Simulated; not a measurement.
Species: Bk. Configuration: [Rn] 5f7.5 6d1.5 7s1 7p1 (fractional occupations, a model configuration). Calculated with a radial shooting solver on a logarithmic mesh with Libxc functionals: scalar-relativistic Kohn-Sham, PBE, spin-polarised, spherical densities, finite nucleus; open shells are filled with parallel spins first (spin-orbit coupling, left out, can overturn this in heavy ions); Fermi nuclear charge, rms radius 5.82 fm (estimated from 0.836 A^(1/3) + 0.57 fm).

Normalised radial functions P(r) = r R(r), r in bohr:

| r | 5f up | 7s down |
|---|---|---|
| 0.001004 | 0.0000 | 0.0268 |
| 0.001648 | 0.0000 | 0.0351 |
| 0.002706 | 0.0000 | 0.0431 |
| 0.004444 | 0.0000 | 0.0473 |
| 0.007298 | 0.0001 | 0.0404 |
| 0.01198 | 0.0004 | 0.0131 |
| 0.01968 | 0.0020 | -0.0351 |
| 0.03232 | 0.0106 | -0.0699 |
| 0.05307 | 0.0473 | -0.0201 |
| 0.08714 | 0.1656 | 0.0893 |
| 0.1431 | 0.3977 | 0.0177 |
| 0.235 | 0.5095 | -0.1342 |
| 0.3859 | 0.0263 | 0.1144 |
| 0.6337 | -0.7944 | 0.0675 |
| 1.041 | -0.9666 | -0.2982 |
| 1.709 | -0.5320 | 0.1153 |
| 2.806 | -0.1592 | 0.6041 |
| 4.608 | -0.0245 | 0.4167 |
| 7.567 | -0.0013 | 0.0874 |
| 12.43 | 0.0000 | 0.0059 |

5f up: eigenvalue -12.361 eV, 1 radial node at r = 0.392 bohr, <r> = 1.15 bohr, 90 % of the charge inside 1.83 bohr. 7s down (empty): eigenvalue -4.154 eV, 6 radial nodes at r = 0.0139, 0.0580, 0.149, 0.325, 0.682, 1.57 bohr, <r> = 3.55 bohr, 90 % of the charge inside 5.14 bohr.

The run behind this needed 0.49 s (wall time) on one thread (processor not recorded).
